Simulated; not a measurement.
```yaml
crystal:
  periodic: [false, false, false]
  atoms:
    - {symbol: C, position_ang: [-0.716568, -2.472918, -0.429911]}
    - {symbol: S, position_ang: [0.151404, -1.090952, -1.237312]}
    - {symbol: C, position_ang: [-1.175313, 0.160605, -0.800340]}
    - {symbol: C, position_ang: [-1.497202, 0.536387, 0.509006]}
    - {symbol: C, position_ang: [-2.530865, 1.450416, 0.723448]}
    - {symbol: C, position_ang: [-3.234260, 1.986253, -0.362823]}
    - {symbol: C, position_ang: [-2.902845, 1.610809, -1.666390]}
    - {symbol: C, position_ang: [-1.866869, 0.694897, -1.888911]}
    - {symbol: C, position_ang: [1.371635, -0.485924, -0.052756]}
    - {symbol: C, position_ang: [1.701784, 0.869524, -0.126461]}
    - {symbol: C, position_ang: [2.663003, 1.380177, 0.751564]}
    - {symbol: C, position_ang: [3.264526, 0.544769, 1.695770]}
    - {symbol: C, position_ang: [2.921739, -0.810878, 1.751244]}
    - {symbol: C, position_ang: [1.983712, -1.342900, 0.863822]}
    - {symbol: H, position_ang: [-0.799328, -2.272394, 0.646750]}
    - {symbol: H, position_ang: [-0.115235, -3.360402, -0.666427]}
    - {symbol: H, position_ang: [-1.713874, -2.503194, -0.890680]}
    - {symbol: H, position_ang: [-0.935510, 0.131679, 1.356902]}
    - {symbol: H, position_ang: [-2.787608, 1.749563, 1.744010]}
    - {symbol: H, position_ang: [-4.040779, 2.704161, -0.188833]}
    - {symbol: H, position_ang: [-3.447232, 2.033047, -2.515982]}
    - {symbol: H, position_ang: [-1.596382, 0.397407, -2.907643]}
    - {symbol: H, position_ang: [1.214094, 1.524922, -0.853363]}
    - {symbol: H, position_ang: [2.936785, 2.437224, 0.692991]}
    - {symbol: H, position_ang: [4.012074, 0.947678, 2.384795]}
    - {symbol: H, position_ang: [3.405923, -1.471619, 2.475782]}
    - {symbol: H, position_ang: [1.777601, -2.414229, 0.832363]}
    - {symbol: Cl, position_ang: [1.955583, -2.934099, -1.840605]}
basis:
  gaussian: {orbitals: cc-pVDZ, fitting: {mean_field: def2-universal-jkfit}}
hamiltonian: {xc: {name: RPBE}, dispersion: d3bjatm}
kpoints: {mp_grid: {grid: [2, 2, 2]}}
output: {forces: true}
```

```sh
$ dft run in.yaml --threads 4 --pin off --events-out ev --progress --plain --max-ram 6963MiB
```

It prints (some lines left out):

```
Error: invalid value for `basis.gaussian`: such a run doesn't read kpoints; remove what it names
```

In this input the input holds a key that doesn't belong there. The program refused the input.

Cost: the run behind this (28 atoms in its input) lasted 0.05 s of wall time on 4 threads of Arm Neoverse V2. The host was shared, and the program was a development build.
